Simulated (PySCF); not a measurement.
GeH6O3Si, SMILES O[Si](O)(O)[GeH3]. Atoms are numbered in the order given.

```xyz
11

O     -1.3333     0.9084     1.5044
Si    -0.8919     0.1117     0.1011
O     -1.3698     1.0495    -1.1950
O     -1.6625    -1.3797     0.2091
Ge     1.4560    -0.1621    -0.1729
H     -1.5220     0.3141     2.2520
H     -2.2597     1.4374    -1.0998
H     -1.4244    -2.0159    -0.4878
H      2.0479    -0.9439     1.0322
H      2.1994     1.1939    -0.2765
H      1.7777    -0.9871    -1.4504
```

Geometry optimised at PBE-D3(BJ)/def2-SVP. The values are those of a single conformer.

The numbers are results of PBE/def2-TZVP (PySCF), not measurements.

Atomic charges (e):

```tsv
atom	Löwdin	IAO	meta-Löwdin	Mulliken
O1	-0.10	-0.78	-0.73	-0.47
Si2	-0.30	1.34	1.23	0.55
O3	-0.10	-0.77	-0.72	-0.47
O4	-0.12	-0.78	-0.73	-0.47
Ge5	0.22	0.05	-0.01	-0.10
H6	0.19	0.37	0.35	0.32
H7	0.18	0.36	0.35	0.32
H8	0.18	0.37	0.35	0.31
H9	-0.05	-0.06	-0.03	0.00
H10	-0.04	-0.05	-0.02	0.01
H11	-0.05	-0.06	-0.03	0.00
```
